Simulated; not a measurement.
Consider the substitution at a C–Si bond: `[SiH3]OC[SiH2]Cl` + `BO` → `BOCO[SiH3]` + `[SiH3]Cl`.

Isolated molecules relaxed with PBE0-D4/def2-TZVP; ΔE leaves out vibrations. CBS: MP2 limit from def2 TZ/QZ plus the TZ coupled-cluster correction, frozen cores. This one scheme is used for every species. Functionals use def2-TZVPP. B3LYP here is the variant with VWN-RPA as its local correlation; programs differ in this. Each species was taken in one conformer, which may not be the lowest.

Task: Is it downhill or uphill in electronic energy at CCSD(T)/CBS, and by how much? (Estimate.)

Result: Computed: Uphill: ΔE = +0.43 eV.

Task: What do these levels give: B3LYP-D4, B3LYP, HF/def2-TZVPP, SCS-MP2/def2-TZVPP, CCSD/def2-TZVPP, MP2/CBS(def2)? (An estimate is asked.)

Result: the program gave: B3LYP-D4 0.39, B3LYP 0.37, HF/def2-TZVPP 0.26, SCS-MP2/def2-TZVPP 0.39, CCSD/def2-TZVPP 0.38, MP2/CBS(def2) 0.49 eV.

Largest T1 diagnostic among the species: 0.014.

In def2-TZVPP, CCSD(T) changes the Hartree–Fock value by +0.13 eV (the triples alone add +0.01 eV) and MP2 changes it by +0.18 eV.

Wall-clock times of runs on species here (5 to 12 atoms): PBE0-D4/def2-TZVPP single point (4 runs), 0.65 to 4.9 s each; CCSD(T)/def2-TZVPP single point (4 runs), 2.5 s to 4.9 min each. They ran on 2 to 4 threads of Arm Neoverse V1 or Arm Neoverse V2 (where recorded). Some hosts were shared, so the times are rough. The program was a development build.
